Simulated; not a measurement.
All-electron atom: Hs in [Rn] 5f14 6d7 7s1 (not the ground configuration). All-electron calculation, scalar-relativistic Kohn-Sham, PBE, spin-unpolarised, spherical densities, point nucleus. Program: a radial shooting solver on a logarithmic mesh with Libxc functionals.

Normalised radial functions P(r) = r R(r), r in bohr:

r	5d	6p
0.0005464	0.0000	0.0019
0.000869	0.0000	0.0039
0.001393	0.0002	0.0080
0.002233	0.0005	0.0163
0.003581	0.0018	0.0326
0.00574	0.0061	0.0628
0.009203	0.0198	0.1127
0.01475	0.0605	0.1773
0.02347	0.1634	0.2132
0.03762	0.3733	0.1215
0.06031	0.6065	-0.1470
0.09669	0.4381	-0.2723
0.155	-0.4477	0.1688
0.2485	-0.7713	0.3113
0.3984	0.6878	-0.4804
0.6337	1.4593	-0.1029
1.016	0.5992	0.9866
1.629	0.0660	0.7502
2.611	0.0014	0.1727
4.186	0.0000	0.0111
6.711	0.0000	0.0001

5d: eigenvalue -216.80 eV, 2 radial nodes at r = 0.126, 0.332 bohr, <r> = 0.637 bohr, 90 % of the charge inside 0.919 bohr. 6p: eigenvalue -45.909 eV, 4 radial nodes at r = 0.0478, 0.135, 0.304, 0.659 bohr, <r> = 1.30 bohr, 90 % of the charge inside 1.86 bohr.

Cost: the run behind this needed 0.17 s (wall time) on one thread (processor not recorded).
